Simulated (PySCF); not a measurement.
Cost against size for one kind of job: PySCF, GIAO PBE0/pcSseg-1 NMR shielding, non-relativistic, gas phase; work: shieldings, ring-centre shieldings, charges and field gradients. Hardware: one thread of an Arm Neoverse N1 (shared host). Other jobs ran on the host; a repeat could differ by tens of per cent or more. Peak memory is the resident size of the whole Python process, interpreter and libraries included.

```csv
species (SMILES),atoms,electrons,basis functions,SCF cycles,wall time,peak memory
CC/C(F)=C1\CO[SiH2]C1,20,78,215,14,?,?
F[C@@H]1COC[C@]12C[C@H]2[SiH3],20,78,215,13,81 s,0.97 GiB
C=C1CO[C@@H](CF)C[SiH2]1,20,78,215,14,82 s,0.96 GiB
c1co[c]([Al]2[NH]CC[NH]2)c1,19,80,222,14,82 s,1.1 GiB
C1=[O+][GaH2-][O]C(C2CC2)=C1,18,92,222,13,89 s,1.1 GiB
C=C(C)C1=C[O][GaH2-][O+]=C1,18,92,222,13,?,?
CC[O][GaH][c]1ccco1,18,92,222,13,?,?
[CH2]1[SiH2][C@@H]([C@H]2CN2)[CH2][GeH2]1,21,96,232,11,95 s,1.1 GiB
[SiH3]/N=C/[CH2][GeH2][CH]1CC1,21,96,232,12,98 s,0.98 GiB
```

Problem. Estimate the withheld figures.

Solution. `CC/C(F)=C1\CO[SiH2]C1`: 78 s, 1.0 GiB; `C=C(C)C1=C[O][GaH2-][O+]=C1`: 1.7 min, 0.99 GiB; `CC[O][GaH][c]1ccco1`: 87 s, 0.94 GiB.
